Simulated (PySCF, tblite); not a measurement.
Isomers of C6H11NOSi. Level: GFN2-xTB in tblite, geometry and Hessian alike; calculated harmonic values, unscaled, isolated species. The method is semi-empirical: single wavenumbers can be off by several per cent or more. Modes of hydrogen on silicon can be 10 to 20 % off. One conformer each.

Electronic energies: PBE0/pcSseg-1 single points on the GFN2-xTB geometries (PySCF, gas phase).

```tsv
SMILES	electronic energy, lowest = 0 (kcal/mol)
C=CC[C@@H](C#N)O[SiH2]C	19.8
CN(C=O)[C@@H]1C=CC[SiH2]1	17.2
N#C[C@@H]1CCO[SiH2]CC1	0.0
CC/C=C/CO[SiH2]C#N	15.3
C=C[C@@H](CC)O[SiH2]C#N	15.4
NCCC1=C[SiH2]C=CO1	31.0
CNCC1=C[SiH2]C=CO1	36.6
C=NC(=O)/C=C\[SiH](C)C	26.1
CCCc1cnoc1[SiH3]	43.5
```

Problem. How do GFN2-xTB zero-point energies change the relative energies?

Solution. 
```
                   SMILES  ZPE (kcal/mol)  of it from modes above 1550 cm⁻¹  electronic (kcal/mol)  with ZPE, lowest = 0 (kcal/mol)  lowest mode (cm⁻¹)  rings
   N#C[C@@H]1CCO[SiH2]CC1            99.6                              47.9                    0.0                              0.0                  39      1
       CC/C=C/CO[SiH2]C#N            96.8                              50.9                   15.3                             12.5                  10      0
  C=C[C@@H](CC)O[SiH2]C#N            96.7                              51.4                   15.4                             12.5                   8      0
CN(C=O)[C@@H]1C=CC[SiH2]1            97.4                              49.6                   17.2                             14.9                  39      1
  C=CC[C@@H](C#N)O[SiH2]C            95.8                              51.2                   19.8                             16.0                  27      0
   C=NC(=O)/C=C\[SiH](C)C            96.1                              53.9                   26.1                             22.6                  40      0
       NCCC1=C[SiH2]C=CO1            98.2                              53.0                   31.0                             29.6                  36      1
       CNCC1=C[SiH2]C=CO1            97.7                              49.8                   36.6                             34.7                  35      1
         CCCc1cnoc1[SiH3]            97.1                              46.6                   43.5                             40.9                  29      1
```

The zero-point energies span 3.8 kcal/mol, from `C=CC[C@@H](C#N)O[SiH2]C` to `N#C[C@@H]1CCO[SiH2]CC1`. The order is unchanged, ties at the printed digit aside.

Problem. And how do the electronic energies of GFN2-xTB itself compare?

Solution. `N#C[C@@H]1CCO[SiH2]CC1` 0.0; `CC/C=C/CO[SiH2]C#N` 27.8; `C=C[C@@H](CC)O[SiH2]C#N` 27.1; `CN(C=O)[C@@H]1C=CC[SiH2]1` 25.8; `C=CC[C@@H](C#N)O[SiH2]C` 28.7; `C=NC(=O)/C=C\[SiH](C)C` 59.6; `NCCC1=C[SiH2]C=CO1` 44.8; `CNCC1=C[SiH2]C=CO1` 45.3; `CCCc1cnoc1[SiH3]` 31.9 kcal/mol, lowest = 0. Against the energies above, taken from the same isomer `N#C[C@@H]1CCO[SiH2]CC1`, the largest difference is 33.5 kcal/mol.

Problem. What do entropy and thermal enthalpy add at 298.15 K and 1 bar (rigid rotor, harmonic oscillator, one conformer each)?

Solution. 
```csv
SMILES,point group,symmetry number,S (cal/(mol K)),H − H(0) (kcal/mol),ZPE + H − H(0) − TS (kcal/mol)
N#C[C@@H]1CCO[SiH2]CC1,C1,1,96.2,6.68,77.6
CN(C=O)[C@@H]1C=CC[SiH2]1,C1,1,100.9,7.15,74.5
C=CC[C@@H](C#N)O[SiH2]C,C1,1,113.0,8.29,70.4
C=NC(=O)/C=C\[SiH](C)C,C1,1,109.9,8.37,71.7
NCCC1=C[SiH2]C=CO1,C1,1,100.4,7.07,75.3
CNCC1=C[SiH2]C=CO1,C1,1,99.4,7.02,75.1
CCCc1cnoc1[SiH3],C1,1,102.5,7.24,73.8
```

Not tabulated: `CC/C=C/CO[SiH2]C#N` (lowest mode only 10 cm⁻¹); `C=C[C@@H](CC)O[SiH2]C#N` (lowest mode only 8 cm⁻¹).

Wall-clock times with 20 atoms in the input: PBE0/pcSseg-1 NMR shielding in PySCF (9 runs), 33 s to 1.8 min each. They ran on one thread of various Arm Neoverse and Intel Xeon processors. The hosts were shared with other jobs.
